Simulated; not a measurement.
A geometry optimisation was started from the structure below. WCl4, multiplicity 1.

```xyz
5

W      0.0598     0.0226    -0.0023
Cl     2.6023     0.0075    -0.0061
Cl     0.0064     2.6022    -0.0203
Cl    -2.6483     0.0500    -0.0017
Cl    -0.0203    -2.6822     0.0305
```
Charge 0, spin multiplicity 1.

Task: Describe the outcome of relaxing it with PBE0/def2-TZVP with def2 ECPs, unrestricted.

Result: After 14 energy evaluations the energy has fallen by 441.2 kJ/mol and the intended bonds are there, in a shape that is tetrahedral. The end point (D2d): very flat minimum (lowest mode 17 cm⁻¹; its symmetry is not resolved).

Final distances W1–Cl2 2.244 Å, W1–Cl3 2.244 Å, W1–Cl4 2.244 Å, W1–Cl5 2.244 Å; angles at W1 107, 107, 108, 108, 114, 114°.

At this level the state lies 33.18 kJ/mol above the end found at multiplicity 3. With <S²> = 1.00, this M_S = 0 solution mixes singlet and triplet and is not a pure singlet. Spin–orbit coupling is left out, which matters for heavy atoms. Bonds are judged by distance (1.2 times the sum of covalent radii, 1.32 for bridging hydrogen, 1.5 where pieces are held stiffly; atoms across a flat four-ring of two O, N, S or halogen bridges, and doubly bridged s-block atoms, are not joined).
